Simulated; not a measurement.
Relaxations of different proposals for one formula. Sn(OH)3, drawn as [OH][Sn]([OH])[OH]. Multiplicity 2 throughout.

Start A:

```xyz
7

Sn    -0.1605    -0.1743     0.0000
O     -2.1623    -0.8000     0.0000
H     -2.8668    -0.1512     0.0000
O      1.3822    -1.5951     0.0000
H      2.2974    -1.3090     0.0000
O      0.2985     1.8721     0.0000
H      1.2114     2.1575     0.0000
```
Charge 0, spin multiplicity 2.

Method: B3LYP (VWN5)-D3(BJ)/def2-TZVP with def2 ECPs, unrestricted.

|  | start | first stationary point | final structure | point group; torsions O2-Sn1-O4-H5, O2-Sn1-O6-H7 (°) | ΔE (kcal/mol) |
|---|---|---|---|---|---|
| A | flat 2D drawing taken as the geometry | first-order saddle (Cs; mode on O/H; against the end: O–Sn 1.96/2.05/2.06 against 1.99 Å; sorted bond angles differing by up to 67°, planar T-shaped against pyramidal) | same bonds | C3; 34, 145 | 0.0 |
| B | torsions set: O2-Sn1-O4-H5 = 180 deg, O2-Sn1-O6-H7 = -60 deg | minimum | same bonds | C3; -145, -33 | 0.0 |
| C | reference geometry (rough xTB geometry) | minimum | same bonds | C3; -145, -33 | 0.0 |
| D | torsions set: O2-Sn1-O4-H5 = 60 deg, O2-Sn1-O6-H7 = 180 deg | minimum | same bonds | C3; 33, 145 | 0.0 |
| E | torsions set: O2-Sn1-O4-H5 = 120 deg, O2-Sn1-O6-H7 = 180 deg | minimum | same bonds | C3; -145, -34 | 0.0 |
| F | torsions set: O2-Sn1-O4-H5 = 0 deg, O2-Sn1-O6-H7 = 120 deg | minimum | same bonds | C3; 34, 145 | 0.0 |
| G | torsions set: O2-Sn1-O4-H5 = 0 deg, O2-Sn1-O6-H7 = 90 deg | minimum | same bonds | C3; 34, 145 | 0.0 |
| H | torsions set: O2-Sn1-O4-H5 = 0 deg, O2-Sn1-O6-H7 = 0 deg | minimum | same bonds | C3; -145, -33 | 0.0 |

A symmetric start tends to keep its symmetry and may stop on a saddle point; such points were followed down their imaginary modes. ΔE is the electronic energy of the final structure above the lowest one found. Bonds are judged by distance (1.2 times the sum of covalent radii, 1.32 for bridging hydrogen, 1.5 where pieces are held stiffly; atoms across a flat four-ring of two O, N, S or halogen bridges, and doubly bridged s-block atoms, are not joined). These are local relaxations, not a global search.
Spin–orbit coupling is left out, which matters for heavy atoms.
